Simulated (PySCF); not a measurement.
## Nuclear repulsion and electron count by hand

System: CHO$_{2}$, doublet, at a GFN2-xTB geometry. Level: WB97X/def2-SVP run with PySCF. Sums are taken with unrounded values, so a last digit can differ.

Coordinates (Å):

```
atom         x         y         z
----  --------  --------  --------
O1     1.15623  -0.01313   0.00983
C2    -0.02457   0.19152   0.00046
O3    -1.11548  -0.30453  -0.01060
H4    -0.17860   1.39212   0.00333
```

Work out the nuclear repulsion energy and the numbers of alpha and beta electrons.

In atomic units each pair adds Z_i Z_j / r_ij, with r in bohr (1 bohr = 0.529177 Å).
| pair | r (Å) | r (bohr) | Z_i Z_j | term (Eh) |
|---|---|---|---|---|
| O1-C2 | 1.1984 | 2.2647 | 48 | 21.1945 |
| O1-O3 | 2.2904 | 4.3283 | 64 | 14.7865 |
| O1-H4 | 1.9382 | 3.6626 | 8 | 2.1842 |
| C2-O3 | 1.1984 | 2.2647 | 48 | 21.1945 |
| C2-H4 | 1.2104 | 2.2874 | 6 | 2.6231 |
| O3-H4 | 1.9382 | 3.6626 | 8 | 2.1842 |
The sum is 64.1671 Eh; PySCF gives 64.1671 Eh. The atomic numbers add up to 23, so at charge +0 there are 23 electrons; multiplicity 2 means 1 unpaired, so 12 alpha and 11 beta.
